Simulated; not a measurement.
Th84+, configuration [He] 2s2 2p1 6d1 (not the ground configuration). All-electron calculation, Dirac Kohn-Sham, PBEsol, spin-unpolarised, spherical densities, point nucleus; open shells fill j = l - 1/2 first. Program: a radial shooting solver on a logarithmic mesh with Libxc functionals.

Spin-orbit splittings of the eigenvalues, e(l+1/2) - e(l-1/2), with zeta = 2 splitting/(2l+1) and mean radii in bohr:

shell,occ.,splitting (eV),zeta (eV),<r> j=l-1/2,<r> j=l+1/2
2p,1,3750,2500,0.04559,0.05484
6d,1,33.53,13.41,0.5799,0.5873

Time and hardware: the run behind this took 0.07 s (wall time) on one thread (processor not recorded).
